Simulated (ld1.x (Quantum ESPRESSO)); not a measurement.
revPBE ultrasoft dataset for francium (Fr), fully relativistic all-electron reference.

The input file (ld1.x (Quantum ESPRESSO) 7.5):

```
&input
   title='Fr', zed=87., rel=2, dft='REVPBE', iswitch=3,
   config='[Rn] 6d-2 7s1 7p0', rel_dist='average',
   nld=5, rlderiv=5.05, eminld=-4.0, emaxld=5.0, deld=0.02
 /
 &inputp
   pseudotype=3, tm=.true., lloc=-2, rcloc=4.60,
   nlcc=.true., rcore=2.75,
   which_augfun='PSQ', rmatch_augfun=2.35,
   file_pseudopw='Fr.UPF', file_wfcaegen='ae.wfc', file_wfcncgen='nc.wfc', file_beta='beta', file_chi='chi', file_wfcusgen='us.wfc'
 /
6
6S  1  0   2.00   0.00  2.85  3.30  0.0
7S  2  0   1.00   0.00  2.85  3.30  0.0
6P  2  1   6.00   0.00  3.40  4.65  0.0
7P  3  1   0.00   0.00  3.40  4.65  0.0
6D  3  2  -2.00   0.30  3.10  4.20  0.0
6D  3  2  -2.00   2.35  3.10  4.20  0.0
 &test
   configts(1)='6s2 6p6 7s1 7p0'
 /
```

Command:

```bash
ld1.x < Fr.in > Fr.out
```

Resulting log (shortened: banner, matrices, multipoles, cross overlaps and the repeated all-electron block are left out):

```
[... start of the log left out ...]

      Integrated core pseudo-charge :   0.15

     Fully relativistic calculation: |psi|^2

     Wfc 6S LC norm =  0.99980873 SC norm =  0.00019127 missing  0.00000000

     Wfc 7S LC norm =  0.99998306 SC norm =  0.00001622 missing  0.00000073

     Wfc 6P LC norm =  0.99986062 SC norm =  0.00013937 missing  0.00000000

     Wfc 6P LC norm =  0.99989402 SC norm =  0.00010594 missing  0.00000004

     Wfc 7P LC norm =  0.99999312 SC norm =  0.00000677 missing  0.00000011

     Wfc 7P LC norm =  0.99999463 SC norm =  0.00000448 missing  0.00000089
      Wfc-us  6S rcutus= 3.268  Estimated cut-off energy=     5.37 Ry
      Wfc-us  7S rcutus= 3.268  Estimated cut-off energy=    10.91 Ry
      Wfc-us  6P rcutus= 4.637  Estimated cut-off energy=     4.22 Ry
      Wfc-us  6P rcutus= 4.637  Estimated cut-off energy=     4.10 Ry
      Wfc-us  7P rcutus= 4.637  Estimated cut-off energy=     7.84 Ry
      Wfc-us  7P rcutus= 4.637  Estimated cut-off energy=     7.69 Ry
      Wfc-us  6D rcutus= 4.196  Estimated cut-off energy=     7.43 Ry
      Wfc-us  6D rcutus= 4.196  Estimated cut-off energy=     7.21 Ry
      Wfc-us  6D rcutus= 4.196  Estimated cut-off energy=     7.34 Ry
      Wfc-us  6D rcutus= 4.196  Estimated cut-off energy=     7.19 Ry

     Q pseudized with Bessel functions
     Expected ecutrho=      70.4535 due to l1=  2   l2=  2

 %%%%%%%%%%%%%%%%%%%%%%%%%%%%%%%%%%%%%%%%%%%%%%%%%%%%%%%%%%%%%%%%%%%%%%%%%%%%%%
     Error in routine chargeps (1):
     negative rho
 %%%%%%%%%%%%%%%%%%%%%%%%%%%%%%%%%%%%%%%%%%%%%%%%%%%%%%%%%%%%%%%%%%%%%%%%%%%%%%

     stopping ...
```

The run stopped because the spherical valence density built from the smooth waves and the augmentation charge turned negative at some radius.

The run took about 0.72 s on one core of a shared server CPU.
